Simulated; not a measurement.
Reaction (formal exchange of groups at a C–C bond): `CC1[SiH2][SiH2]1` + `C[SiH3]` → `C[SiH2]C1[SiH2][SiH2]1` + CH₄

Calculated with an electronic-structure code (gas phase, PBE0-D4/def2-TZVP geometries, no zero-point term in ΔE). CCSD(T)/CBS is the MP2 limit (def2-TZVPP, def2-QZVPP) plus CCSD(T) − MP2 in def2-TZVPP, frozen cores. This one scheme is used for every species. DFT in def2-TZVPP. B3LYP here is the variant with VWN-RPA as its local correlation; programs differ in this. Each species was taken in one conformer, which may not be the lowest. Close contacts that the SMILES don't draw, and that count in the energies: H···Si 1.62 Å in `C[SiH2]C1[SiH2][SiH2]1`.

CCSD(T)/CBS gives -10.7 kcal/mol.

Question: Another level gave -9.3 kcal/mol. Which?
A. HF/def2-TZVPP
B. SCS-MP2/def2-TZVPP
C. ωB97X-V/def2-TZVPP
D. B3LYP-D4/def2-TZVPP

Answer: B. SCS-MP2/def2-TZVPP -9.3, HF/def2-TZVPP -4.0, B3LYP-D4 -10.8, ωB97X-V -7.5 kcal/mol.

Largest T1 diagnostic among the species: 0.014.

The D4 term adds −3.5 kcal/mol with B3LYP and −2.0 kcal/mol with PBE0; it sums over pairs of atoms, weighted by their polarisabilities, and B3LYP, whose exchange is more repulsive, gets the larger term. In def2-TZVPP, CCSD(T) changes the Hartree–Fock value by −6.6 kcal/mol (the triples alone add −1.0 kcal/mol) and MP2 changes it by −7.0 kcal/mol.

CCSD(T)/CBS has its own doubt, a few kJ/mol and more with outer-core shells, so smaller differences from it don't rank the levels.

Wall-clock times of runs on species here (5 to 15 atoms): PBE0-D4/def2-TZVPP single point (4 runs), 0.25 to 3.6 s each on 2 to 4 threads, plus one NVIDIA H100 GPU for one of the runs; PBE0-D4/def2-TZVP relaxation (4 runs), 0.85 to 29 s each on 2 to 4 threads, plus one NVIDIA H100 GPU for one of the runs. They ran on various AMD EPYC and Arm Neoverse processors (where recorded). Some hosts and some GPUs were shared, so the times are rough. The program was a development build.
